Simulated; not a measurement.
A short molecular-dynamics run on Co(methallyl)(CO)3 (C7H7CoO3).

```yaml
crystal:
  periodic: [false, false, false]
  atoms:
    - {symbol: Co, position_ang: [-0.213154, 0.359159, -0.899120]}
    - {symbol: C, position_ang: [-1.325700, -0.048462, 0.826927]}
    - {symbol: C, position_ang: [0.087428, -0.125743, 1.038520]}
    - {symbol: C, position_ang: [0.798505, -1.409211, 1.383970]}
    - {symbol: C, position_ang: [0.773928, 1.104895, 0.790339]}
    - {symbol: H, position_ang: [-1.870976, 0.875783, 1.072335]}
    - {symbol: H, position_ang: [-1.926321, -0.971065, 0.875822]}
    - {symbol: H, position_ang: [0.874532, -1.512394, 2.488777]}
    - {symbol: H, position_ang: [0.252644, -2.294380, 1.003083]}
    - {symbol: H, position_ang: [1.827618, -1.429133, 0.975248]}
    - {symbol: H, position_ang: [0.292747, 2.064587, 1.033605]}
    - {symbol: H, position_ang: [1.875662, 1.117392, 0.809633]}
    - {symbol: C, position_ang: [1.326908, 0.274257, -1.759438]}
    - {symbol: O, position_ang: [2.342927, 0.240489, -2.319714]}
    - {symbol: C, position_ang: [-1.049429, 1.853904, -1.466251]}
    - {symbol: O, position_ang: [-1.578712, 2.796038, -1.885741]}
    - {symbol: C, position_ang: [-0.981670, -1.004334, -1.717610]}
    - {symbol: O, position_ang: [-1.506925, -1.891792, -2.250405]}
basis:
  gaussian: {orbitals: def2-SVP}
hamiltonian: {xc: {name: r2SCAN}, dispersion: rvv10}
md: {timestep: 2 fs, n_steps: 15, ensemble: nvt_langevin, temperature: 500, initial_velocities: maxwell_boltzmann, friction: 0.01, seed: 389}
scf: {omitted_lower_state_checks: [starts]}
```

```sh
$ dft run in.yaml --threads 2 --pin off --events-out ev --progress --plain --max-ram 32768MiB --backend cuda --devices 0, --max-vram 18GiB
```

```
step  time (fs)  potential energy (eV)  kinetic (eV)  T (K)
   0        0.0            -51117.0109        1.0987    472
   1        2.0            -51116.6289        0.8001    344
   2        4.0            -51116.6922        0.7776    334
   3        6.0            -51116.4569        0.5928    255
   4        8.0            -51116.4111        0.5799    249
   5       10.0            -51116.5946        0.6920    297
   6       12.0            -51116.3675        0.6228    268
   7       14.0            -51116.4745        0.6463    278
   8       16.0            -51116.3942        0.5869    252
   9       18.0            -51116.4498        0.6445    277
  10       20.0            -51116.5695        0.7494    322
  11       22.0            -51116.3988        0.5969    257
  12       24.0            -51116.5206        0.6524    280
  13       26.0            -51116.3585        0.5995    258
  14       28.0            -51116.2660        0.5115    220
  15       30.0            -51116.3439        0.5781    248
```

Velocities are drawn at the set temperature; a run this short doesn't reach equilibrium. Under Langevin dynamics the printed temperature counts 3N degrees of freedom, so it starts below the set value.

The restricted singlet is unstable towards broken spin symmetry in Hartree–Fock (as tested in another run); at RKS r2SCAN-rVV10/def2-SVP this wasn't settled.

Frames (Å, forces in eV/Å):

```xyz
18
time=0.0 fs
Co   -0.213    0.359   -0.899    0.022   -0.038    0.042
C    -1.326   -0.048    0.827    0.100    0.002   -0.009
C     0.087   -0.126    1.039   -0.091    0.162   -0.103
C     0.799   -1.409    1.384    0.049   -0.090   -0.010
C     0.774    1.105    0.790   -0.056   -0.084   -0.007
H    -1.871    0.876    1.072    0.124   -0.171   -0.054
H    -1.926   -0.971    0.876    0.132    0.171   -0.007
H     0.875   -1.512    2.489   -0.026    0.041   -0.235
H     0.253   -2.294    1.003    0.099    0.195    0.069
H     1.828   -1.429    0.975   -0.215    0.021    0.076
H     0.293    2.065    1.034    0.076   -0.197   -0.052
H     1.876    1.117    0.810   -0.216   -0.019   -0.001
C     1.327    0.274   -1.759    0.705   -0.022   -0.376
O     2.343    0.240   -2.320   -0.863    0.035    0.487
C    -1.049    1.854   -1.466   -0.369    0.657   -0.289
O    -1.579    2.796   -1.886    0.453   -0.807    0.362
C    -0.982   -1.004   -1.718   -0.365   -0.614   -0.357
O    -1.507   -1.892   -2.250    0.441    0.757    0.464
18
time=2.0 fs
Co   -0.215    0.354   -0.899    0.176   -0.081   -0.273
C    -1.340   -0.042    0.831    0.481   -0.844   -0.182
C     0.090   -0.136    1.032   -0.774    1.081   -0.060
C     0.779   -1.409    1.380    1.259   -0.114    1.640
C     0.783    1.105    0.777   -5.421    0.368    0.141
H    -1.824    0.941    0.963   -0.103   -0.583    0.250
H    -1.954   -1.004    0.876    0.589    1.361    0.005
H     0.897   -1.560    2.527   -0.401    0.401   -1.462
H     0.220   -2.259    1.014   -0.208   -0.598   -0.265
H     1.833   -1.447    1.007   -0.608    0.021   -0.058
H     0.261    2.082    1.030    0.593   -1.112   -0.260
H     1.781    1.133    0.842    4.373    0.066    0.100
C     1.328    0.264   -1.760   -0.081    0.163    0.149
O     2.344    0.252   -2.304   -0.106   -0.055    0.033
C    -1.058    1.855   -1.462   -0.197    0.682   -0.378
O    -1.556    2.815   -1.880    0.410   -0.905    0.412
C    -0.978   -1.007   -1.734    0.089    0.299    0.353
O    -1.500   -1.893   -2.249   -0.073   -0.151   -0.143
18
time=4.0 fs
Co   -0.217    0.350   -0.899    0.271   -0.126   -0.604
C    -1.353   -0.042    0.836    1.233    0.279   -0.364
C     0.091   -0.147    1.023   -1.263    1.762   -0.001
C     0.763   -1.405    1.379    1.345   -0.609    1.551
C     0.775    1.106    0.765   -1.404   -0.237    0.336
H    -1.785    0.996    0.867   -0.101   -1.326    0.508
H    -1.961   -0.982    0.880    0.176    0.948    0.029
H     0.899   -1.589    2.505   -0.542    0.529   -1.027
H     0.183   -2.236    1.009   -0.176   -0.784   -0.320
H     1.817   -1.466    1.029   -0.441    0.052   -0.324
H     0.246    2.052    1.014    0.328   -0.470   -0.079
H     1.850    1.155    0.881    0.515   -0.072   -0.229
C     1.333    0.254   -1.762   -1.395    0.309    0.901
O     2.344    0.263   -2.288    1.137   -0.109   -0.642
C    -1.070    1.858   -1.459    0.228    0.227   -0.272
O    -1.533    2.831   -1.875    0.129   -0.523    0.255
C    -0.975   -1.011   -1.748    0.551    1.224    0.995
O    -1.496   -1.892   -2.247   -0.591   -1.073   -0.713
18
time=6.0 fs
Co   -0.220    0.346   -0.901    0.313   -0.169   -0.868
C    -1.359   -0.045    0.840    2.713    2.101   -0.602
C     0.091   -0.154    1.014   -1.534    2.095    0.095
C     0.753   -1.404    1.381    0.152   -1.501   -0.229
C     0.763    1.106    0.753    2.110   -1.634    0.347
H    -1.753    1.003    0.796   -0.258   -1.234    0.733
H    -1.960   -0.914    0.894   -1.026   -0.942    0.095
H     0.874   -1.606    2.446   -0.416    0.365    0.715
H     0.139   -2.240    0.990    0.459   -0.048    0.019
H     1.790   -1.482    1.040    0.104    0.036   -0.599
H     0.245    2.002    0.989   -0.477    1.092    0.340
H     1.931    1.173    0.911   -2.212   -0.232   -0.615
C     1.333    0.245   -1.763   -2.025    0.435    1.262
O     2.346    0.277   -2.275    1.737   -0.135   -0.954
C    -1.081    1.862   -1.458    0.711   -0.458   -0.040
O    -1.509    2.844   -1.871   -0.225    0.103   -0.011
C    -0.969   -1.014   -1.757    0.584    1.465    1.195
O    -1.494   -1.895   -2.245   -0.712   -1.341   -0.880
18
time=8.0 fs
Co   -0.222    0.344   -0.903    0.328   -0.198   -1.030
C    -1.352   -0.042    0.846    2.673    0.711   -0.626
C     0.085   -0.155    1.006   -1.271    1.831    0.331
C     0.743   -1.410    1.384   -0.714   -1.725   -1.494
C     0.759    1.102    0.741    2.158   -1.458    0.447
H    -1.740    0.956    0.749   -0.692    0.325    0.761
H    -1.993   -0.880    0.923   -0.862   -1.062    0.075
H     0.838   -1.613    2.422   -0.255    0.194    1.703
H     0.105   -2.253    0.975    0.845    0.465    0.278
H     1.766   -1.505    1.031    0.380    0.031   -0.609
H     0.231    1.993    0.976   -0.462    1.110    0.349
H     1.924    1.181    0.921   -2.224   -0.288   -0.710
C     1.327    0.237   -1.761   -1.139    0.594    0.843
O     2.350    0.290   -2.267    0.904   -0.207   -0.542
C    -1.094    1.863   -1.457    1.034   -0.919    0.150
O    -1.484    2.856   -1.867   -0.461    0.567   -0.215
C    -0.962   -1.012   -1.761    0.102    0.809    0.871
O    -1.493   -1.901   -2.245   -0.344   -0.779   -0.582
18
time=10.0 fs
Co   -0.225    0.342   -0.906    0.295   -0.189   -1.091
C    -1.335   -0.036    0.850    0.449   -2.039   -0.342
C     0.074   -0.149    1.000   -0.366    1.050    0.685
C     0.730   -1.423    1.382   -0.179   -1.297   -0.166
C     0.762    1.094    0.731   -0.987    0.290    0.544
H    -1.758    0.913    0.730   -0.939    1.604    0.652
H    -2.054   -0.887    0.966    0.757    0.463   -0.164
H     0.798   -1.618    2.471   -0.188    0.407   -0.037
H     0.104   -2.251    0.968    0.504    0.180    0.195
H     1.758   -1.532    1.003   -0.067    0.132   -0.186
H     0.197    2.023    0.979    0.488   -0.447   -0.071
H     1.840    1.180    0.907    0.078   -0.184   -0.414
C     1.317    0.235   -1.755    0.493    0.760    0.065
O     2.357    0.301   -2.260   -0.606   -0.325    0.184
C    -1.105    1.856   -1.457    0.968   -0.407   -0.004
O    -1.460    2.869   -1.863   -0.347    0.137   -0.062
C    -0.956   -1.007   -1.762   -0.638   -0.393    0.248
O    -1.491   -1.908   -2.246    0.285    0.258   -0.037
18
time=12.0 fs
Co   -0.226    0.340   -0.909    0.154   -0.116   -1.057
C    -1.317   -0.034    0.853   -2.274   -0.916   -0.375
C     0.064   -0.134    0.994    0.800   -0.175    1.110
C     0.716   -1.442    1.383    0.557    0.092    0.928
C     0.761    1.089    0.725   -4.610    1.055    0.178
H    -1.811    0.925    0.745   -0.011    0.324    0.738
H    -2.085   -0.870    1.004    1.412    0.704   -0.322
H     0.758   -1.611    2.524   -0.052    0.426   -1.405
H     0.125   -2.245    0.959   -0.295   -0.594   -0.103
H     1.745   -1.554    0.971   -0.343    0.221    0.250
H     0.170    2.034    0.982    0.947   -1.062   -0.278
H     1.762    1.174    0.877    3.453    0.084    0.098
C     1.308    0.238   -1.750    1.863    0.860   -0.567
O     2.364    0.311   -2.253   -1.830   -0.421    0.748
C    -1.117    1.845   -1.459    0.762    0.674   -0.348
O    -1.438    2.881   -1.860   -0.103   -0.836    0.288
C    -0.953   -1.002   -1.761   -1.172   -1.367   -0.255
O    -1.491   -1.912   -2.247    0.741    1.047    0.373
18
time=16.0 fs
Co   -0.228    0.334   -0.915   -0.321    0.061   -0.829
C    -1.308   -0.026    0.858   -2.146    2.358   -0.558
C     0.057   -0.103    0.989    1.486   -2.577    1.400
C     0.699   -1.474    1.395   -0.829    1.222   -1.507
C     0.732    1.095    0.713    3.071   -0.266   -0.126
H    -1.869    0.950    0.878    0.832   -0.603    0.345
H    -2.014   -0.793    1.041   -0.418   -1.586    0.000
H     0.708   -1.555    2.472    0.179   -0.146    0.690
H     0.123   -2.302    0.952   -0.265    0.080    0.249
H     1.686   -1.595    0.955    0.611    0.217    0.154
H     0.195    1.958    0.969   -0.642    1.752    0.382
H     1.888    1.192    0.817   -1.958   -0.332   -0.361
C     1.307    0.253   -1.744    1.336    0.740   -0.358
O     2.364    0.328   -2.231   -1.268   -0.359    0.464
C    -1.133    1.832   -1.469    0.882    1.298   -0.396
O    -1.389    2.898   -1.853   -0.140   -1.374    0.415
C    -0.959   -1.003   -1.763   -0.733   -0.919   -0.008
O    -1.487   -1.909   -2.250    0.325    0.434    0.044
18
time=18.0 fs
Co   -0.229    0.333   -0.918   -0.520    0.108   -0.587
C    -1.317   -0.012    0.856   -1.083    0.275   -0.240
C     0.060   -0.097    0.992    0.880   -2.860    1.029
C     0.693   -1.484    1.396   -1.237    1.094   -3.368
C     0.728    1.097    0.705    2.920    0.223   -0.134
H    -1.845    0.922    0.979   -0.021    0.657    0.164
H    -1.985   -0.835    1.055   -0.078   -0.848   -0.188
H     0.693   -1.520    2.436    0.205   -0.392    2.339
H     0.105   -2.332    0.945    0.090    0.690    0.583
H     1.678   -1.610    0.958    0.676    0.196    0.136
H     0.198    1.973    0.973   -0.453    1.380    0.270
H     1.879    1.196    0.773   -1.790   -0.321   -0.216
C     1.317    0.260   -1.745   -0.599    0.556    0.436
O     2.359    0.333   -2.220    0.538   -0.217   -0.338
C    -1.135    1.835   -1.479    1.222    0.187    0.045
O    -1.364    2.899   -1.852   -0.442   -0.296    0.021
C    -0.969   -1.010   -1.765    0.243    0.587    0.771
O    -1.482   -1.904   -2.252   -0.551   -1.018   -0.723
18
time=20.0 fs
Co   -0.229    0.332   -0.923   -0.641    0.204   -0.211
C    -1.330    0.004    0.852   -0.550   -2.061    0.137
C     0.065   -0.098    0.998    0.193   -2.432    0.479
C     0.682   -1.490    1.387   -0.504    1.206   -1.051
C     0.731    1.099    0.698   -0.816    1.612    0.269
H    -1.819    0.919    1.087   -0.556    1.034    0.116
H    -1.952   -0.923    1.058    0.586    0.933   -0.502
H     0.687   -1.506    2.485    0.193   -0.387    0.091
H     0.086   -2.337    0.960    0.048    0.596    0.459
H     1.690   -1.620    0.963    0.111    0.197    0.305
H     0.186    2.039    0.984    0.549   -0.578   -0.262
H     1.795    1.192    0.719    1.017   -0.071   -0.006
C     1.328    0.267   -1.745   -2.635    0.351    1.251
O     2.354    0.336   -2.214    2.446   -0.068   -1.174
C    -1.131    1.837   -1.487    1.433   -0.652    0.327
O    -1.343    2.899   -1.854   -0.640    0.536   -0.254
C    -0.979   -1.014   -1.766    0.934    1.630    1.308
O    -1.478   -1.900   -2.256   -1.167   -2.052   -1.282
18
time=22.0 fs
Co   -0.230    0.330   -0.929   -0.773    0.353    0.253
C    -1.343    0.012    0.848   -0.235   -1.354    0.745
C     0.072   -0.105    1.005   -0.377   -1.450   -0.064
C     0.670   -1.491    1.375    0.606    1.378    0.994
C     0.729    1.111    0.691   -3.014    1.307    0.466
H    -1.810    0.961    1.195   -0.044   -0.560   -0.459
H    -1.897   -0.978    1.043    0.331    1.606   -0.488
H     0.691   -1.505    2.539    0.109   -0.309   -1.674
H     0.062   -2.329    0.992   -0.098    0.238    0.154
H     1.710   -1.624    0.974   -0.586    0.169    0.409
H     0.197    2.080    0.980    0.692   -1.149   -0.355
H     1.751    1.187    0.660    3.022    0.133    0.016
C     1.330    0.274   -1.739   -2.747    0.250    1.194
O     2.353    0.338   -2.213    2.569   -0.038   -1.204
C    -1.123    1.836   -1.495    1.462   -0.905    0.412
O    -1.326    2.899   -1.855   -0.705    0.829   -0.346
C    -0.983   -1.012   -1.764    0.767    1.183    1.011
O    -1.476   -1.901   -2.265   -0.979   -1.681   -1.067
18
time=24.0 fs
Co   -0.231    0.328   -0.934   -0.952    0.602    0.726
C    -1.355    0.017    0.849    0.940    0.163    0.949
C     0.079   -0.114    1.006   -0.889   -0.261   -0.478
C     0.661   -1.483    1.368    0.911    1.116    1.298
C     0.719    1.129    0.685    0.983   -0.380   -0.052
H    -1.804    0.986    1.280    0.202   -1.479   -0.973
H    -1.833   -0.974    1.005   -0.582    0.781   -0.174
H     0.692   -1.512    2.527    0.030   -0.177   -1.479
H     0.028   -2.314    1.021    0.004    0.116   -0.055
H     1.716   -1.620    1.004   -0.715    0.071    0.192
H     0.236    2.070    0.959   -0.081    0.031    0.038
H     1.819    1.191    0.594   -0.254   -0.028    0.284
C     1.322    0.282   -1.731   -0.995    0.213    0.284
O     2.356    0.342   -2.216    0.982   -0.097   -0.443
C    -1.107    1.835   -1.503    1.344   -0.757    0.401
O    -1.313    2.900   -1.857   -0.676    0.743   -0.327
C    -0.984   -1.008   -1.758   -0.111   -0.521   -0.025
O    -1.478   -1.906   -2.277   -0.142   -0.136   -0.165
18
time=26.0 fs
Co   -0.233    0.326   -0.939   -1.062    0.866    1.196
C    -1.365    0.022    0.852    2.600    1.048    0.532
C     0.086   -0.123    1.004   -1.281    0.961   -0.755
C     0.659   -1.472    1.368    0.178    0.460   -0.254
C     0.713    1.145    0.682    3.147   -2.292   -0.666
H    -1.793    0.948    1.336   -0.093   -0.900   -0.924
H    -1.787   -0.943    0.956   -1.575   -0.889    0.141
H     0.687   -1.520    2.454    0.030   -0.062    0.683
H    -0.009   -2.304    1.050    0.389    0.352   -0.157
H     1.703   -1.615    1.041   -0.184   -0.087   -0.247
H     0.266    2.066    0.932   -0.792    1.289    0.441
H     1.864    1.190    0.537   -1.767   -0.002    0.606
C     1.311    0.295   -1.724    0.944    0.119   -0.716
O     2.359    0.346   -2.221   -0.737   -0.127    0.390
C    -1.084    1.830   -1.510    0.967    0.260    0.109
O    -1.304    2.903   -1.859   -0.453   -0.174   -0.042
C    -0.982   -1.005   -1.749   -0.879   -1.982   -0.984
O    -1.481   -1.909   -2.289    0.570    1.160    0.648
18
time=30.0 fs
Co   -0.240    0.328   -0.946   -1.003    0.906    1.690
C    -1.353    0.028    0.861    1.743   -2.835   -0.523
C     0.095   -0.131    0.991   -1.391    2.018   -0.729
C     0.663   -1.445    1.363   -0.493   -0.011    1.102
C     0.727    1.152    0.676   -1.676   -0.377    0.251
H    -1.820    0.828    1.388   -0.706    1.174   -0.102
H    -1.863   -0.976    0.873   -0.101    1.030    0.138
H     0.649   -1.521    2.465    0.159    0.231    0.183
H    -0.031   -2.255    1.101    0.263   -0.099   -0.573
H     1.687   -1.608    1.080    0.730   -0.280   -0.598
H     0.257    2.155    0.909    0.282   -1.208   -0.064
H     1.762    1.187    0.496    1.826    0.143    0.234
C     1.297    0.318   -1.717    1.642   -0.217   -1.149
O     2.349    0.353   -2.217   -1.120   -0.010    0.594
C    -1.030    1.824   -1.524    0.002    2.151   -0.463
O    -1.296    2.907   -1.869    0.101   -1.822    0.466
C    -0.989   -1.016   -1.738   -0.769   -1.872   -1.216
O    -1.480   -1.903   -2.312    0.512    1.079    0.759
```

Hardware: 2 threads of AMD EPYC 7R13 on a shared host and a share (18 GiB) of an NVIDIA H100 80GB HBM3. Wall time 50 s, peak host memory 0.93 GiB.
